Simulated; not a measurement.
Someone proposes this structure and relaxes it. H8O3Si3 (intended: SMILES O[SiH2]O[SiH2]O[SiH3]), H14 moved onto O1.

```xyz
14

O      2.1181     1.6271    -0.4196
Si     2.1317    -0.0384    -0.0001
O      0.8494    -0.8601    -0.8036
Si    -0.6069    -0.3383    -0.0494
O     -1.9393    -1.1104    -0.8160
Si    -3.3459    -0.5360    -0.0092
H      2.1885     1.6364    -1.4073
H      2.0233    -0.1873     1.4609
H      3.4112    -0.6264    -0.4230
H     -0.7386     1.1231    -0.1871
H     -0.5805    -0.7034     1.3781
H     -3.3032    -0.9009     1.4162
H     -4.5330    -1.1575    -0.6142
H      2.3253     2.0721     0.4745
```
Charge 0, spin multiplicity 1.

Question: Does this structure survive relaxation with PBE0/def2-TZVP, restricted, and what comes out?

Answer: After 116 energy evaluations the energy has fallen by 115.2 kcal/mol and it ends as a complex of H6O3Si3 + H2 (closest contact H7···H14 2.2 Å), SMILES O[SiH2]O[Si@@H]1O[SiH2]1.[H][H]. Against the start: No longer counted as bonds: O1–H7 (0.99 → 3.15 Å), Si4–H10 (1.47 → 5.66 Å). Newly counted as bonds: Si4–Si6 (2.75 → 2.19 Å), H7–H10 (3.21 → 0.75 Å). The end point (C1): very flat minimum (lowest mode 16 cm⁻¹; its symmetry is not resolved).

Final geometry:
```xyz
14

O      2.0757     1.2235    -1.1065
Si     1.8732    -0.1411    -0.2326
O      0.2944    -0.5646    -0.1427
Si    -1.0492    -0.9109     0.6882
O     -1.5799    -2.4924     0.5719
Si    -2.8847    -1.7058    -0.2027
H      0.9593     4.0145    -0.1763
H      2.3683     0.0418     1.1568
H      2.6019    -1.1969    -0.9603
H      1.6091     4.0596     0.1906
H     -0.8764    -0.4428     2.0836
H     -4.1870    -1.8852     0.4886
H     -3.0261    -2.0638    -1.6363
H      1.8217     2.0641    -0.7221
```

Another start of this set ends 53.8 kcal/mol lower at this level (the intended structure, SMILES O[SiH2]O[SiH2]O[SiH3]; C1). Distances between the pieces and their soft modes are only loosely converged. Bonds are judged by distance (1.2 times the sum of covalent radii, 1.32 for bridging hydrogen, 1.5 where pieces are held stiffly; atoms across a flat four-ring of two O, N, S or halogen bridges, and doubly bridged s-block atoms, are not joined).
